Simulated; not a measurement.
Valence configurations of Po I. Method: Dirac Kohn-Sham, PBE, spin-unpolarised, spherical densities, point nucleus; open shells are shared between the two j in proportion to 2j + 1; computed with a radial shooting solver on a logarithmic mesh with Libxc functionals. Order these by energy: [Xe] 4f14 5d9 6s2 6p5; [Xe] 4f14 5d10 6p6; [Xe] 4f14 5d8 6s2 6p6; [Xe] 4f13 5d10 6s2 6p5; [Xe] 4f14 5d10 6s1 6p5; [Xe] 4f14 5d10 6s1.5 6p4.5; [Hg] 6p4; [Xe] 4f14 5d9.5 6s2 6p4.5.

Answer. From the lowest, in eV above it: [Hg] 6p4 0.000; [Xe] 4f14 5d10 6s1.5 6p4.5 5.546; [Xe] 4f14 5d10 6s1 6p5 11.170; [Xe] 4f14 5d9.5 6s2 6p4.5 14.047; [Xe] 4f14 5d10 6p6 22.642; [Xe] 4f14 5d9 6s2 6p5 28.954; [Xe] 4f14 5d8 6s2 6p6 61.329; [Xe] 4f13 5d10 6s2 6p5 176.27. NIST lists [Hg] 6p4 as the ground configuration; this level of theory agrees among the configurations tried. The energies are those of spherical spin-averaged densities, not of single terms.

Timing: 8 timed runs behind this needed 0.21 to 0.24 s of wall time each (median 0.23 s), on one thread (processor not recorded).
